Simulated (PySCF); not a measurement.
CH2F, charge +1, multiplicity 1. Atoms are numbered in the order given.

```xyz
4

C      0.0000     0.0000    -0.5899
F      0.0000     0.0000     0.6356
H      0.0000     0.9768    -1.0904
H      0.0000    -0.9768    -1.0904
```
Charge +1, spin multiplicity 1.

Geometry optimised at PBE0-D3(BJ)/def2-TZVPD. The spin state was assumed, not searched. The isomer is the one that the SMILES or the coordinates give; other isomers of the formula were not compared.

Level of theory: PySCF with PBE/def2-TZVPD.

Mulliken values depend strongly on the basis, most of all with diffuse functions as here. Atomic charges (e):

| atom | meta-Löwdin | Mulliken | IAO |
|---|---|---|---|
| C1 | 0.47 | 0.22 | 0.42 |
| F2 | 0.07 | 0.11 | 0.04 |
| H3 | 0.23 | 0.33 | 0.27 |
| H4 | 0.23 | 0.33 | 0.27 |
